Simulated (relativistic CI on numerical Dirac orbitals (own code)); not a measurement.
Fm2+: 4f photoemission

Computed with this model: Dirac-Coulomb-Breit CI, KLI orbitals optimised for each configuration, a model potential for QED, valence Slater integrals scaled by 0.7, multiplet model of photoemission in the sudden approximation; configurations [Rn] 5f12 → [Xe] 4f13 5d10 5f12 6s2 6p6; 300 K; Lorentzian 0.5 eV and Gaussian 0.6 eV FWHM. Energies are those of the free ion, without screening or charge transfer. The energies are binding energies and can lie tens of eV above those of solids. S is read from ⟨S²⟩ = S(S + 1).

free ion: ground-state S = 0.98, centroid 600.34 eV. Peaks (eV, height): 591.6 (100), 594.2 (26), 596.7 (9), 610.7 (73), 611.2 (70).

Strongest unbroadened transitions for free ion:

```tsv
Energy (eV)	Relative strength
591.10	63.2
591.42	25.2
591.43	88.3
591.72	14.4
591.81	100.0
591.87	37.9
591.95	20.3
592.49	20.8
594.20	54.8
595.03	10.7
595.17	13.4
610.04	56.4
610.50	50.7
610.67	78.6
610.70	17.9
611.37	87.7
611.39	21.3
611.72	32.4
```
